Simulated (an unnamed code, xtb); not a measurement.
## Two isomers of C2HBSe

Structure a is `C#CB=[Se]`, a singlet and structure b is `B=C=C=[Se]`, a singlet. Both are isolated molecules in the gas phase, relaxed with BLYP-D3(BJ)/def2-SVP.

a (Å):

```xyz
5

C     0.0000    0.0000   -0.2313
C     0.0000    0.0000   -1.4640
B     0.0000    0.0000    1.2397
Se    0.0000    0.0000    3.0006
H     0.0000    0.0000   -2.5450
```

b (Å):

```yaml
atoms:
  - { symbol: C, position_ang: [0.0000, 0.0000, -0.0752] }
  - { symbol: C, position_ang: [0.0000, 0.0000, 1.2193] }
  - { symbol: B, position_ang: [0.0000, 0.0000, -1.4483] }
  - { symbol: Se, position_ang: [0.0000, 0.0000, 2.9382] }
  - { symbol: H, position_ang: [0.0000, 0.0000, -2.6340] }
```

Q: Which of the two would you expect CCSD(T)/def2-TZVPP electronic energies to favour?

A: Structure a; the calculation gives E(b) − E(a) = +32.8 kcal/mol.

Level by level:

```csv
level,geometry,E(b) − E(a) (kcal/mol),departure from the last row (kcal/mol),"job, with rough time for the two"
GFN2-xTB,GFN2-xTB,+16.2,−16.6,optimisation
HF/STO-3G,GFN2-xTB,+44.4,+11.6,"single point, 2.2 s"
r2SCAN-D4/def2-SVP,GFN2-xTB,+24.6,−8.2,"single point, 7.8 s"
BLYP-D3(BJ)/def2-SVP,BLYP-D3(BJ)/def2-SVP,+22.3,−10.5,"optimisation, 34 s"
HF/def2-TZVPP,BLYP-D3(BJ)/def2-SVP,+37.9,+5.1,part of the CCSD(T) run
MP2/def2-TZVPP,BLYP-D3(BJ)/def2-SVP,+30.9,−1.9,part of the CCSD(T) run
CCSD(T)/def2-TZVPP,BLYP-D3(BJ)/def2-SVP,+32.8,,"single point, 91 s"
```

As drawn, b has 1 C=B, 1 C=C, 1 C=Se, 1 B–H in place of 1 C≡C, 1 C–B, 1 B=Se, 1 C–H.

None of the levels shown reverses the order. The largest departure from CCSD(T)/def2-TZVPP is that of GFN2-xTB, 16.6 kcal/mol.

With harmonic frequencies from BLYP-D3(BJ)/def2-SVP (ideal gas, rigid rotor, one conformer each, 298.15 K, 1 atm): on the last row, ΔE + ΔZPE = +32.0, ΔH = +32.0, ΔG = +32.1 kcal/mol.

The T1 diagnostic of structure b is large, so the coupled-cluster value is less sure. The correlated steps freeze 12 core orbitals; the filled d shell of Se is correlated, in a basis made for valence electrons. Run with the unnamed code, xtb 6.7.1; the last row on 1 thread of Intel(R) Xeon(R) Processor @ 2.50GHz (Skylake/Cascade Lake) on a shared host.
